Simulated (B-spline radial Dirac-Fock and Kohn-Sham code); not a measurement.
# Electron momentum distribution of No²⁶⁺: Compton profiles

System: No²⁶⁺ in the configuration [Xe] 4f14 5d8.

The run's input, task.json:

```json
{"items": [{
  "Z": 102,
  "q": 26,
  "cfg": [[1, 0, 2], [2, 0, 2], [2, 1, 6], [3, 0, 2], [3, 1, 6], [3, 2, 10], [4, 0, 2], [4, 1, 6], [4, 2, 10], [4, 3, 14], [5, 0, 2], [5, 1, 6], [5, 2, 8]],
  "A": 259,
  "rrms": 5.8989,
  "do": ["scatter"],
  "s": [0.0, 0.05, 0.1, 0.15, 0.2, 0.25, 0.3, 0.35, 0.4, 0.45, 0.5, 0.6, 0.7, 0.8, 0.9, 1.0, 1.1, 1.2, 1.4, 1.6, 1.8, 2.0, 2.5, 3.0, 3.5, 4.0, 5.0, 6.0],
  "pz": [0, 0.1, 0.2, 0.3, 0.4, 0.5, 0.6, 0.8, 1.0, 1.2, 1.4, 1.6, 1.8, 2.0, 2.5, 3.0, 4.0, 5.0, 7.0, 10.0, 15.0, 20.0, 30.0, 40.0, 60.0, 100.0],
  "hv_scatter": [8047.8, 10000, 17479.3, 30000, 50000, 100000, 200000, 500000]
}]}
```

Launch: `python xray_run.py task.json out`

These are calculated numbers from a radial B-spline solver; the model is the impulse approximation on Dirac-Fock densities. pz is in atomic units of momentum; subshell profiles are per electron, for a selection of subshells; open shells are spread over both j values by their weights.

| pz | J total | J 3s1/2 | J 4s1/2 | J 4p1/2 | J 5d5/2 |
| --- | --- | --- | --- | --- | --- |
| 0 | 4.189 | 0.0498 | 0.0960 | 0.0600 | 0.103 |
| 0.4 | 4.177 | 0.0497 | 0.0952 | 0.0600 | 0.103 |
| 0.5 | 4.170 | 0.0497 | 0.0948 | 0.0600 | 0.103 |
| 0.6 | 4.161 | 0.0496 | 0.0942 | 0.0600 | 0.103 |
| 0.8 | 4.139 | 0.0495 | 0.0929 | 0.0600 | 0.103 |
| 1 | 4.109 | 0.0492 | 0.0912 | 0.0600 | 0.103 |
| 1.2 | 4.072 | 0.0490 | 0.0892 | 0.0600 | 0.103 |
| 1.4 | 4.027 | 0.0487 | 0.0869 | 0.0599 | 0.103 |
| 1.6 | 3.973 | 0.0483 | 0.0843 | 0.0598 | 0.102 |
| 1.8 | 3.911 | 0.0479 | 0.0814 | 0.0596 | 0.101 |
| 2 | 3.839 | 0.0475 | 0.0784 | 0.0594 | 0.100 |
| 2.5 | 3.625 | 0.0462 | 0.0700 | 0.0587 | 0.0949 |
| 3 | 3.369 | 0.0447 | 0.0611 | 0.0574 | 0.0857 |
| 4 | 2.820 | 0.0410 | 0.0436 | 0.0531 | 0.0582 |
| 5 | 2.358 | 0.0368 | 0.0291 | 0.0465 | 0.0309 |
| 7 | 1.796 | 0.0277 | 0.0136 | 0.0296 | 0.00814 |
| 10 | 1.220 | 0.0156 | 0.0106 | 0.0104 | 0.00644 |
| 15 | 0.6239 | 0.00548 | 0.00621 | 0.00443 | 0.00142 |
| 20 | 0.3635 | 0.00380 | 0.00175 | 0.00365 | 0.000557 |
| 30 | 0.1514 | 0.00299 | 0.00101 | 0.000683 | 0.000376 |
| 40 | 0.07471 | 0.00119 | 0.000479 | 0.000251 | 0.000127 |
| 60 | 0.02511 | 0.000144 | 4.71e-05 | 0.000190 | 1.20e-05 |
| 100 | 0.006317 | 9.78e-05 | 2.77e-05 | 3.93e-05 | < 1e-6 |

J(0) = 4.189. The 5p3/2 subshell gives the largest part, 12 %.

Mean momentum ⟨p⟩ by subshell (a.u.): 1s1/2 138, 2s1/2 48.9, 2p1/2 62.8, 2p3/2 46.7, 3s1/2 23.7, 3p1/2 28.1, 3p3/2 23.3, 3d3/2 28.0, 3d5/2 26.7, 4s1/2 12.8, 4p1/2 14.5, 4p3/2 12.5, 4d3/2 14.1, 4d5/2 13.6, 4f5/2 15.1, 4f7/2 14.9, 5s1/2 7.03, 5p1/2 7.65, 5p3/2 6.87, 5d3/2 7.39, 5d5/2 7.18.
